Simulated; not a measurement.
Values are calculated unless marked as measured or tabulated.
U67+, configuration [Ar] 3d7 (the NIST ground configuration).

Code: a radial shooting solver on a logarithmic mesh with Libxc functionals. Model: Dirac Kohn-Sham, relativistic LDA (MacDonald-Vosko exchange, VWN5 correlation), spin-unpolarised, spherical densities, finite nucleus; open shells fill j = l - 1/2 first; Fermi nuclear charge, rms radius 5.8571 fm.

Energy parts (eV):
total: -639611.04
kinetic: 799625.66
electron-nucleus: -1517944.47
Hartree: 84667.63
exchange-correlation: -5959.86

Orbitals (lengths in bohr, moments of r in powers of bohr; r(max) is where P^2 peaks):
| orbital | occ. | eigenvalue (eV) | r(max) |
|---|---|---|---|
| 1s1/2 | 2 | -119531.1 | 0.008181 |
| 2s1/2 | 2 | -26121.18 | 0.04873 |
| 2p1/2 | 2 | -25419.52 | 0.03475 |
| 2p3/2 | 4 | -21620.62 | 0.04358 |
| 3s1/2 | 2 | -9708.351 | 0.1351 |
| 3p1/2 | 2 | -9409.175 | 0.1246 |
| 3p3/2 | 4 | -8460.708 | 0.1411 |
| 3d3/2 | 4 | -8016.994 | 0.1076 |
| 3d5/2 | 3 | -7816.403 | 0.1119 |

The highest occupied level is 3d5/2 at -7816.4 eV. The electron density at the nucleus is 5.973e+06 e/bohr^3. The density falls to 0.001 e/bohr^3 at r = 0.50 bohr. Summed over all electrons, <r^2> = 0.3608 bohr^2, which gives a Langevin (diamagnetic) susceptibility term of -0.286 x 10^-6 cm^3/mol.

Cost: the run behind this took 0.07 s of wall time on one thread (processor not recorded).
